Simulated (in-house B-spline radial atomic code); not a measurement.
Configurations of neutral hassium, with energies counted from [Rn] 5f14 6d6 7s2. Level of theory: Dirac-Hartree-Fock, average of configuration, Fermi nucleus of rms radius 5.96664 fm; calculated with an all-electron radial atomic-structure program (B-spline basis). Energies include first-order Breit, QED and recoil terms.

Occupations are held fixed; configurations that lie above the ionisation limit could autoionise.

```csv
configuration,E - E(ref) (eV),highest orbital,its <r> (bohr)
[Rn] 5f14 6d5 7s2 8s1,5.5474,8s1/2,8.483
[Rn] 5f14 6d5 7s2 9s1,6.8451,9s1/2,17.16
[Rn] 5f14 6d5 7s2 11p1,7.6689,11p3/2,54.01
[Rn] 5f14 6d5 7s2 8f1,7.6712,8f5/2,47.88
[Rn] 5f13 6d6 7s2 7g1,48.28,7g7/2,63.5
[Xe] 4f14 5d10 5f14 6s2 6p5 6d6 7s2 9f1,58.104,9f5/2,67.36
```

Question: Order these further configurations by energy, lowest first.
A. [Rn] 5f14 6d5 7s2 8p1
B. [Rn] 5f14 6d5 7s2 10p1
C. [Xe] 4f14 5d10 5f14 6s2 6p5 6d6 7s2 10s1
D. [Rn] 5f14 5g1 6d6 7s1
E. [Rn] 5f14 6d5 7s2 7p1

Answer: E (3.5438 eV), A (6.4644 eV), B (7.4991 eV), D (8.7168 eV), C (57.667 eV).

Question: How far above the reference does [Rn] 5f13 6d7 7s2 lie?

Answer: 39.52 eV; its least bound orbital is 6d5/2 with <r> = 2.034 bohr.

Question: How far above the reference does [Rn] 5f13 6d6 7s2 9p1 lie?

Answer: 47.683 eV; its least bound orbital is 9p3/2 with <r> = 23.5 bohr.

Cost: 14 timed runs behind this took 1.8 to 11 s of wall time each (median 6.5 s), on one thread (processor not recorded).
